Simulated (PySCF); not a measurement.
Isomers of C5H7NO.

All values: CAM-B3LYP/def2-SVPD (PySCF) at GFN2-xTB geometries, gas phase, one conformer each. Core orbitals are frozen in the response; Δα² is half the sum of the squared differences of the principal polarisabilities.

(1) Rank by HOMO–LUMO gap, lowest first.
A. `[CH2:1]=[CH:2][NH:3][C:4](=[O:5])[CH:6]=[CH2:7]` with C1–C2–N3–C4 180°, C2–N3–C4–O5 0°, N3–C4–C6–C7 180°
B. `[CH:1]#[C:2][C:3](=[O:4])[N:5]([CH3:6])[CH3:7]` with C2–C3–N5–C6 0°
C. `[CH3:1][C:2](=[O:3])[NH:4][C:5]1=[CH:6][CH2:7]1` with C1–C2–N4–C5 180°, C2–N4–C5–C6 0°
D. `[O:1]=[CH:2][NH:3][C@H:4]1[CH:5]=[CH:6][CH2:7]1` with O1–C2–N3–C4 1°, C2–N3–C4–C5 135°
E. `[CH3:1][CH2:2][c:3]1[n:4][cH:5][cH:6][o:7]1` with C1–C2–C3–N4 -93°
F. `[H]/[N:7]=[CH:6]\[CH2:5][C:3]([CH:2]=[CH2:1])=[O:4]` with C1–C2–C3–O4 2°, C2–C3–C5–C6 -84°, C3–C5–C6–N7 113°

(2) Rank by dipole moment, lowest first.
A. `[H]/[N:7]=[CH:6]\[CH2:5][C:3]([CH:2]=[CH2:1])=[O:4]` with C1–C2–C3–O4 2°, C2–C3–C5–C6 -84°, C3–C5–C6–N7 113°
B. `[CH2:1]=[CH:2][NH:3][C:4](=[O:5])[CH:6]=[CH2:7]` with C1–C2–N3–C4 180°, C2–N3–C4–O5 0°, N3–C4–C6–C7 180°
C. `[CH:1]#[C:2][C:3](=[O:4])[N:5]([CH3:6])[CH3:7]` with C2–C3–N5–C6 0°
D. `[CH3:1][C:2](=[O:3])[NH:4][C:5]1=[CH:6][CH2:7]1` with C1–C2–N4–C5 180°, C2–N4–C5–C6 0°
E. `[CH3:1][CH2:2][c:3]1[n:4][cH:5][cH:6][o:7]1` with C1–C2–C3–N4 -93°

## Answers

(1) A (7.65 eV), F (7.89 eV), C (8.51 eV), B (8.83 eV), E (9.32 eV), D (9.61 eV).

(2) E (1.33 D), A (2.96 D), B (3.45 D), D (3.73 D), C (4.08 D).

All values together:

| SMILES | μ (D) | HOMO (eV) | LUMO (eV) | α (Å³) | Δα (Å³) |
| --- | --- | --- | --- | --- | --- |
| O=CN[C@H]1C=CC1 | 4.05 | -8.68 | 0.94 | 10.08 | 3.91 |
| CCc1ncco1 | 1.33 | -8.27 | 1.05 | 9.79 | 4.19 |
| [H]/N=C\CC(=O)C=C | 2.96 | -8.93 | -1.04 | 10.45 | 4.23 |
| C#CC(=O)N(C)C | 4.08 | -8.62 | 0.20 | 10.53 | 5.67 |
| C=CNC(=O)C=C | 3.45 | -8.08 | -0.43 | 11.67 | 10.47 |
| CC(=O)NC1=CC1 | 3.73 | -7.73 | 0.79 | 10.43 | 5.56 |

Conformers: `[O:1]=[CH:2][NH:3][C@H:4]1[CH:5]=[CH:6][CH2:7]1` with O1–C2–N3–C4 1°, C2–N3–C4–C5 135°; `[CH3:1][CH2:2][c:3]1[n:4][cH:5][cH:6][o:7]1` with C1–C2–C3–N4 -93°; `[H]/[N:7]=[CH:6]\[CH2:5][C:3]([CH:2]=[CH2:1])=[O:4]` with C1–C2–C3–O4 2°, C2–C3–C5–C6 -84°, C3–C5–C6–N7 113°; `[CH:1]#[C:2][C:3](=[O:4])[N:5]([CH3:6])[CH3:7]` with C2–C3–N5–C6 0°; `[CH2:1]=[CH:2][NH:3][C:4](=[O:5])[CH:6]=[CH2:7]` with C1–C2–N3–C4 180°, C2–N3–C4–O5 0°, N3–C4–C6–C7 180°; `[CH3:1][C:2](=[O:3])[NH:4][C:5]1=[CH:6][CH2:7]1` with C1–C2–N4–C5 180°, C2–N4–C5–C6 0°.

Timing: 6 timed runs behind this (TDDFT CAM-B3LYP/def2-SVPD; inputs of 14 atoms) took 28 to 82 s of wall time each (median 35 s), on one thread of Arm Neoverse V1 or Intel Xeon at 2.5 GHz (where recorded). Some hosts were shared, so the times are rough.
